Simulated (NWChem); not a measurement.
System: CH2ClNO2Si; SMILES Cl[Si@]1(OC=N1)O

Here is an NWChem input.

```
start job
memory heap 200 mb stack 900 mb global 1100 mb
geometry units angstroms noautoz
  O      1.883706     0.293201     0.073783
  Si     0.286825    -0.029500    -0.038200
  Cl    -0.668238     1.766779    -0.054526
  N     -0.305561    -1.309060    -1.116343
  C     -0.677217    -1.855629    -0.012550
  O     -0.369433    -1.133323     1.132653
  H      2.489908    -0.458914    -0.007926
  H     -1.197304    -2.802732     0.137567
end
basis spherical
  O library def2-svp
  Si library def2-svp
  Cl library def2-svp
  N library def2-svp
  C library def2-svp
  H library def2-svp
end
dft
  xc bhlyp
  iterations 150
end
tddft
  cis
  nroots 6
  notriplet
end
task tddft energy
```

Structure relaxed at the B3LYP/6-31G* (spherical d) level.

Vertical excitations in the gas phase.

Question: Predict the main results of this run. (BHandHLYP/def2-SVP, TDA.) Quantities: lowest excitation, singlet (eV); oscillator strength of that lowest state; lowest state with f > 0.02, singlet (eV); oscillator strength of that bright state; orbital gap (eV).

Answer: 
| Item | Value |
|---|---|
| lowest excitation, singlet (eV) | 5.79 |
| oscillator strength of that lowest state | 0.001 |
| lowest state with f > 0.02, singlet (eV) | 7.15 |
| oscillator strength of that bright state | 0.085 |
| orbital gap (eV) | 10.16 |
